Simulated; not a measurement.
CH6AsNO (`OCN[AsH2]`), relaxed with RKS PBE0-D4/def2-TZVP in the Gaussian-basis code of the program from a PBE-D4/def2-SVP geometry. The force threshold is 0.005 eV/Å; the program also tests the step.

The species carries charge 0 and has multiplicity 1.

Start:

```xyz
10

O    -0.852   -0.395    1.871
C    -0.617    0.076    0.568
N     0.498   -0.632   -0.040
As    1.216   -0.043   -1.668
H     0.004   -0.318    2.339
H    -1.587   -0.056    0.027
H    -0.368    1.167    0.530
H     0.303   -1.641   -0.084
H     1.485    1.390   -1.160
H    -0.082    0.452   -2.382
```

Q: By how much does the energy fall, and how many steps does the optimiser take? (Best estimate.)

A: the program gave: 4.48 kJ/mol, in 10 steps, 1 of them rejected.

Q: Which bonds change most? (Estimate.)

A: the program gave: As4–H10 from 1.562 to 1.539 Å; N3–As4 from 1.874 to 1.851 Å; C2–H7 from 1.121 to 1.099 Å; C2–H6 from 1.118 to 1.098 Å.

Q: Give the relaxed structure. (An estimate is asked.)

A: The calculation gave: 
```xyz
10

O    -0.841   -0.372    1.855
C    -0.614    0.071    0.547
N     0.498   -0.634   -0.045
As    1.185   -0.036   -1.656
H    -0.006   -0.297    2.327
H    -1.563   -0.084    0.019
H    -0.376    1.143    0.510
H     0.311   -1.628   -0.090
H     1.512    1.364   -1.147
H    -0.106    0.474   -2.320
```

Wall time of a run on this molecule (10 atoms): PBE0-D4/def2-TZVP relaxation, 26 s. It ran on 4 threads of AMD EPYC 7R43. The host was shared with other jobs. The program was a development build.
